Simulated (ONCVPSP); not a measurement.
**PBE ONCV dataset for nobelium (No), scalar-relativistic all-electron reference.**

- Element: No
- Generator: ONCVPSP 4.0.1
- Type: optimised norm-conserving Vanderbilt (ONCV)
- Functional: PBE
- Relativity: scalar-relativistic
- Frozen core: [Xe] 4f14
- Valence charge: 34
- Reference configuration: 5d10 5f14 6s2 6p6 7s1.75 7p0.25
- Partial waves: 6s+7s: rc 2.15 bohr, ncon 5, nbas 9, qcut 5.5 1/bohr, 2 projectors; 6p+7p: rc 2.40 bohr, ncon 4, nbas 8, qcut 5.6 1/bohr, 2 projectors; 5d: rc 1.15 bohr, ncon 4, nbas 9, qcut 11.8 1/bohr, 2 projectors, debl 1.7 Ha; 5f: rc 1.45 bohr, ncon 4, nbas 8, qcut 13.5 1/bohr, 2 projectors, debl 2.4 Ha
- Local potential: polynomial inside 1.15 bohr (lpopt 2, dvloc0 6 Ha)
- Core correction: polynomial model core, fcfact 0.5

In the d channel the program set the typed energies aside and used -5.404, 0.250 Ha.

All-electron outer shells of the reference configuration (PBE, scalar-relativistic, ld1.x):

| shell | level (eV) | outermost node (bohr) | outermost maximum (bohr) |
| --- | --- | --- | --- |
| 5p | -302.88 | 0.35 | 0.59 |
| 5d | -147.06 | 0.36 | 0.65 |
| 6s | -64.57 | 0.64 | 1.09 |
| 6p | -26.16 | 0.73 | 1.35 |
| 5f | -6.33 | 0.36 | 0.79 |
| 7s | -4.48 | 1.45 | 3.08 |
| 7p | -1.04 | 1.94 | 5.02 |

Task: Does the generator finish with these settings?

Result: Yes, a potential is produced and its reference levels are reproduced.

Task: Estimate the cutoffs (Ha) at which the residual kinetic energy of the hardest occupied pseudo-wave falls to 1 and 0.1 mHa per electron.

Result: 66 Ha and 74 Ha.

Task: What does a ghost test show?

Result: No bound ghost flagged; no localised positive-energy state flagged.

Its largest configuration-test error is -8.4 meV (5d10 5f14 6s2 6p6 7s0 7p1). 1 of 4 tests not solved or not reliable.

The ONCVPSP run behind this took 6.8 s (wall time) on one thread (processor not recorded).
